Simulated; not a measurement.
Born–Oppenheimer molecular dynamics of CH₅SSb (8 atoms, charge 0, multiplicity 1). It starts at the highest image of a converged band. Of that band: The profile has 2 maxima (images 5, 8) with wells between them (image 6): this band takes more than one step, which may be the mechanism or a detour left from its start path. A vibrational analysis at the climbing image gives one clearly imaginary mode, 257i cm⁻¹: a first-order saddle point.

All numbers below come from RKS B3LYP/def2-SVP.

* ensemble: NVE (velocity Verlet)
* time step: 0.5 fs
* steps asked: 200
* starting velocities drawn for: 100 K
* seed: 5950

First frame:

```xyz
8
Properties=species:S:1:pos:R:3
C -0.837 0.877 -0.411
Sb 1.238 0.487 -1.061
S 1.632 -1.306 1.134
H -0.878 1.448 0.527
H -1.443 -0.037 -0.338
H -1.268 1.504 -1.212
H 1.325 -1.716 -0.175
H 0.323 -1.314 1.480
```

(1) What does the run give?

(2) What happens to the structure?

(3) How do temperature and energy run in time?

## Answers

(1) The run went to its last step.

```json
{
 "steps done": "200",
 "time covered": "100 fs",
 "mean temperature over the second half": "59 K",
 "spread of the potential energy over the second half": "1.9 meV per atom",
 "mean potential energy of the second half above the start": "4.0 meV per atom"
}
```

The conserved energy stayed within 0.055 meV per atom of its start (net change 0.027 meV per atom), so the integration is sound. A run of 0.1 ps of so small a system gives no equilibrium averages. The orbitals stay closed-shell, which can raise the energy where a bond breaks towards radicals; this wasn't checked here.

(2) The step under study would form S3–H7 and break Sb2–H7. These pairs go: S3–H7 1.41 → 1.35 Å, Sb2–H7 2.38 → 2.83 Å. In the last frame they stand as after the step (other bonds may differ from the relaxed reactants and products). It ends as one piece, CH5SSb. Pairs count as bonded within 1.25 times the sum of covalent radii (0.12 Å more for H–H). Another seed would give other details.

(3) 
| time (fs) | T (K) | potential energy less start (eV) | conserved less start (meV/atom) |
| --- | --- | --- | --- |
| 0.0 | 100 | 0.000 | 0.00 |
| 8.0 | 48 | 0.040 | 0.05 |
| 16.0 | 52 | 0.037 | 0.02 |
| 24.0 | 62 | 0.030 | 0.04 |
| 32.0 | 52 | 0.038 | 0.01 |
| 40.0 | 13 | 0.068 | 0.05 |
| 48.0 | 54 | 0.036 | 0.01 |
| 56.0 | 49 | 0.040 | 0.04 |
| 64.0 | 47 | 0.042 | 0.02 |
| 72.0 | 56 | 0.035 | 0.04 |
| 80.0 | 74 | 0.020 | 0.01 |
| 88.0 | 40 | 0.047 | 0.05 |
| 96.0 | 94 | 0.005 | 0.01 |

Time of the run: 2.6 min on 2 threads of AMD EPYC 9R45 96-Core Processor (Zen 5), with other jobs on the host, peak memory 0.19 GiB.
